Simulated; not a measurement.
Born–Oppenheimer molecular dynamics of ClH3Sn (5 atoms, charge 0, multiplicity 1). It starts at the highest image of a converged band, a first-order saddle point between two minima.

Level of theory: RKS PBE/def2-SVP.

```yaml
ensemble: NVE (velocity Verlet)
time_step: 0.5 fs
steps_asked: 200
starting_velocities_drawn_for: 100 K
seed: 2707
```

First frame:

```xyz
5
Properties=species:S:1:pos:R:3
Sn 0.252 0.000 -0.449
Cl 1.314 0.000 2.028
H 1.866 0.000 0.395
H -0.819 1.381 -0.352
H -0.819 -1.381 -0.352
```

**Question.** What does the run give?

**Answer.** The run went to its last step.

```yaml
steps_done: 200
time_covered: 100 fs
mean_temperature_over_the_second_half: 2160 K
spread_of_the_potential_energy_over_the_second_half: 56.0 meV per atom
mean_potential_energy_of_the_second_half_above_the_start: -159.8 meV per atom
```

The conserved energy stayed within 0.15 meV per atom of its start (net change -0.11 meV per atom), so the integration is sound. The kinetic energy rose, since the run started high on the potential surface and went downhill. A run of 0.1 ps of so small a system gives no equilibrium averages. The orbitals stay closed-shell, which can raise the energy where a bond breaks towards radicals; this wasn't checked here.

**Question.** What happens to the structure?

**Answer.** Between its relaxed ends the band would form Cl2–H3 and break Sn1–H3. These pairs go: Cl2–H3 1.72 → 3.30 Å, Sn1–H3 1.82 → 1.70 Å. In the last frame they stand as before the step (other bonds may differ from the relaxed reactants and products). It ends as one piece, ClH3Sn. Pairs count as bonded within 1.25 times the sum of covalent radii (0.12 Å more for H–H). Another seed would give other details.

**Question.** How do temperature and energy run in time?

**Answer.** 
```csv
time (fs),T (K),potential energy less start (eV),conserved less start (meV/atom)
0,100,0.000,0.00
8,150,-0.019,0.01
16,864,-0.296,0.05
24,3067,-1.151,-0.13
32,2888,-1.082,-0.08
40,1626,-0.591,0.03
48,2584,-0.964,-0.12
56,1779,-0.651,-0.03
64,1912,-0.703,-0.03
72,3180,-1.195,-0.09
80,2607,-0.973,-0.08
88,945,-0.327,0.05
96,2290,-0.850,-0.04
```

Time of the run: 2.3 min on 1 thread of Intel(R) Xeon(R) Platinum 8488C (Sapphire Rapids), on a shared host, peak memory 0.11 GiB.
